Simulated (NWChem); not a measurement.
```json
[
 {"": "A", "SMILES": "[CH3][ZrH3]", "formula": "CH6Zr", "geometry optimised at": "PBE0/def2-SVP"},
 {"": "B", "SMILES": "BrB(O)N", "formula": "BNH3OBr", "geometry optimised at": "PBE-D3(BJ)/def2-SVP"},
 {"": "C", "SMILES": "IB(C)Cl", "formula": "CH3BClI", "geometry optimised at": "PBE0/def2-SVP"},
 {"": "D", "SMILES": "CSB(F)F", "formula": "CH3BF2S", "geometry optimised at": "PBE-D3(BJ)/def2-SVP"}
]
```

Question: Rank by lowest singlet excitation energy, lowest first, as NWChem gives it at B3LYP/def2-SVP, full TDDFT; def2 core potentials past Kr. Flexible species stand in one conformer each, which need not be the lowest.

Answer: A (4.13 eV), C (4.52 eV), D (6.59 eV), B (7.53 eV)
